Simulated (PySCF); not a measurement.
Isomers of C8H21ClSSi2. Theory: PBE0-D3(BJ)/def2-SVP geometry optimisation, gas phase in PySCF 2.14.0. One conformer each; no zero-point energy, no entropy. No frequencies were run at this level. Point groups hold within 0.08 Å.

Question: Order them by energy at this level, lowest first, and give relative energies in kcal/mol.
A. `[CH3:1][CH2:2][CH2:3][CH2:4][S:5][Si:6]([CH3:7])([CH3:8])[Si:9]([CH3:10])([CH3:11])[Cl:12]` with C1–C2–C3–C4 180°, C2–C3–C4–S5 180°, C3–C4–S5–Si6 180°, C4–S5–Si6–C7 -62°, S5–Si6–Si9–C10 -63°
B. `[CH3:1][C:2]([CH3:3])([CH3:4])[S:5][Si:6]([CH3:7])([CH3:8])[Si:9]([CH3:10])([CH3:11])[Cl:12]` with C2–S5–Si6–C7 -52°, S5–Si6–Si9–C10 -66°

Answer: B (0.0), A (3.5).

```tsv
SMILES	E (Eh)	E rel (kcal/mol)	dipole (D)	point group	A, B, C (MHz)
CC(C)(C)S[Si](C)(C)[Si](C)(C)Cl	-1753.45912	0.0	2.31	C1	956.3, 299.5, 283.5
CCCCS[Si](C)(C)[Si](C)(C)Cl	-1753.45360	3.5	1.94	Cs	1150, 207.6, 198.6
```

Question: How do the relative energies change in single points at PBE0/pcSseg-1 (no added dispersion term) on the same geometries?

Answer: 
```tsv
SMILES	PBE0-D3(BJ)/def2-SVP (kcal/mol)	PBE0/pcSseg-1 (kcal/mol)	shift
CC(C)(C)S[Si](C)(C)[Si](C)(C)Cl	0.0	0.0	0.0
CCCCS[Si](C)(C)[Si](C)(C)Cl	3.5	1.2	-2.3
```

Each column counts from its own lowest isomer. The order is unchanged; the largest shift is 2.3 kcal/mol.

Wall times with 33 atoms in the input: PBE0/pcSseg-1 NMR shielding (2 runs), 91 s to 3.2 min each; PBE0-D3(BJ)/def2-SVP geometry optimisation (2 runs), 4.1 to 10 min each. They ran on 2 threads of AMD EPYC or AMD EPYC 9R14. The times give a sense of scale, and aren't a controlled comparison. The hosts were shared with other jobs, which can slow a run.
